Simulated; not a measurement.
Reactions of C2H7InO2S (`C[O][In]([SH])[O]C`).

Program: an electronic-structure code. Geometries: PBE0-D4/def2-TZVP. ΔE: electronic, gas phase. CBS: MP2 limit from def2 TZ/QZ plus the TZ coupled-cluster correction, frozen cores. This one scheme is used for every species. Functionals use def2-TZVPP. def2 core potentials past Kr. For Br, Ga, Ge, In, Sn outer-core shells are correlated without core-valence functions, which leaves a few kJ/mol of doubt a bond. Scalar relativity is left out up to krypton. One conformer a species, not always the lowest.

```
                                                                                           reaction  PBE-D4 (kJ/mol)  CCSD(T)/CBS(def2) (kJ/mol)
                             `C[O][In]([SH])[O]C` + `COB(O)OC` → `C[O][In]([OH])[SH]` + `COB(OC)OC`               -7                          -9
          `C[O][In]([SH])[O]C` + `[SH][Ga]([SH])[Br]` → `C[O][In]([SH])[SH]` + `C[O][Ga]([SH])[Br]`              -34                         -36
                                    `C[O][In]([SH])[O]C` + `NBCl` → `C[O][In]([NH2])[SH]` + `COBCl`                5                           0
                             `C[O][In]([SH])[O]C` + `COB(S)Br` → `C[O][In]([SH])[SH]` + `COB(Br)OC`             -131                        -137
`C[O][In]([SH])[O]C` + `[OH][Sn]([OH])([F])[Cl]` → `C[O][Sn]([OH])([F])[Cl]` + `C[O][In]([OH])[SH]`               -4                          -6
                          `C[O][In]([SH])[O]C` + `C[O][AlH2]` → `C[O][In]([O]C)[O]C` + `[AlH2][SH]`               88                          91
          `C[O][In]([SH])[O]C` + `C[NH][GeH]([F])[F]` → `C[O][In]([F])[SH]` + `C[NH][GeH]([F])[O]C`               -9                          -8
                             `C[O][In]([SH])[O]C` + `CSC(O)=S` → `COC(=S)SC` + `C[O][In]([OH])[SH]`              -18                         -19
                        `C[O][In]([SH])[O]C` + `B[SiH](C)C` → `B[Si](C)(C)C` + `C[O][In]([OH])[SH]`              -99                        -104
                                `C[O][In]([SH])[O]C` + `COC(C)C` → `C[O][In]([SH])[O]C(C)C` + `COC`              -15                         -16
```

Largest T1 diagnostic: 0.017, for `C[O][In]([O]C)[O]C`.

Wall times of runs on species here (5 to 19 atoms): PBE-D4/def2-TZVPP single point (27 runs), 0.85 to 7.5 s each on 2 to 4 threads, plus one NVIDIA H100 GPU for 8 of the runs; PBE0-D4/def2-TZVP vibrational analysis (19 runs), 27 s to 6.7 min each on 2 to 4 threads, plus one NVIDIA H100 GPU for 5 of the runs. They ran on various AMD EPYC, Arm Neoverse and Intel Xeon processors (where recorded). Some hosts and some GPUs were shared, so the times are rough. The program was a development build.
